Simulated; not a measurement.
Results of a calculation; reference values are marked as such.
Neutral mendelevium, 101 electrons, occupied as [Rn] 5f13 7s2.

Level of theory: scalar-relativistic Kohn-Sham, LDA (Slater exchange, Perdew-Wang correlation), spin-unpolarised, spherical densities, finite nucleus; Fermi nuclear charge, rms radius 5.89 fm (estimated from 0.836 A^(1/3) + 0.57 fm); hard spherical wall at 1.5 bohr (a radial shooting solver on a logarithmic mesh with Libxc functionals).

Energy parts (eV):
| part | energy |
|---|---|
| total | -966150.01 |
| kinetic | 1197971.25 |
| electron-nucleus | -2522288.65 |
| Hartree | 373353.57 |
| exchange-correlation | -15186.17 |

Orbitals (lengths in bohr, moments of r in powers of bohr; <r^-3> diverges for s and p1/2; r(90%) holds 90 % of the orbital's charge):
| orbital | occ. | eigenvalue (eV) | <r> | <1/r> | r(90%) | <r^-3> |
|---|---|---|---|---|---|---|
| 1s | 2 | -145882.9 | 0.01181 | 146.6 | 0.0221 | - |
| 2s | 2 | -28136.25 | 0.04954 | 34.63 | 0.0778 | - |
| 2p | 6 | -22478.26 | 0.04752 | 27.26 | 0.0780 | 71380 |
| 3s | 2 | -7155.530 | 0.1282 | 12.62 | 0.189 | - |
| 3p | 6 | -5618.213 | 0.1347 | 10.59 | 0.202 | 17950 |
| 3d | 10 | -4469.096 | 0.1232 | 9.706 | 0.191 | 1814 |
| 4s | 2 | -1775.605 | 0.2757 | 5.523 | 0.394 | - |
| 4p | 6 | -1277.383 | 0.3017 | 4.716 | 0.435 | 4917 |
| 4d | 10 | -841.0541 | 0.3123 | 4.245 | 0.461 | 459.1 |
| 4f | 14 | -400.4470 | 0.3031 | 3.897 | 0.466 | 105.4 |
| 5s | 2 | -286.0547 | 0.5691 | 2.504 | 0.806 | - |
| 5p | 6 | -132.8336 | 0.6525 | 2.091 | 0.931 | 1183 |
| 5d | 10 | 10.7221 | 0.7408 | 1.764 | 1.06 | 92.17 |
| 6s | 2 | 109.4133 | 0.9416 | 1.471 | 1.24 | - |
| 5f | 13 | 151.8892 | 0.8332 | 1.482 | 1.16 | 16.48 |
| 6p | 6 | 188.4192 | 0.9471 | 1.497 | 1.27 | 751.7 |
| 6d | 0 | 286.6985 | 0.9207 | 1.576 | 1.29 | 95.65 |
| 6f | 0 | 404.0368 | 0.8653 | 1.660 | 1.29 | 28.29 |
| 7s | 2 | 503.9758 | 0.9076 | 1.762 | 1.32 | - |
| 7p | 0 | 612.2261 | 0.8935 | 1.775 | 1.33 | 1198 |

The highest occupied level is 7s at 503.98 eV. The configuration is held as typed, so some empty levels lie below it. The electron density at the nucleus is 1.492e+07 e/bohr^3 (large components only). Summed over all electrons, <r^2> = 33.22 bohr^2, which gives a Langevin (diamagnetic) susceptibility term of -26.3 x 10^-6 cm^3/mol.

The run behind this needed 0.2 s of wall time on one thread (processor not recorded).
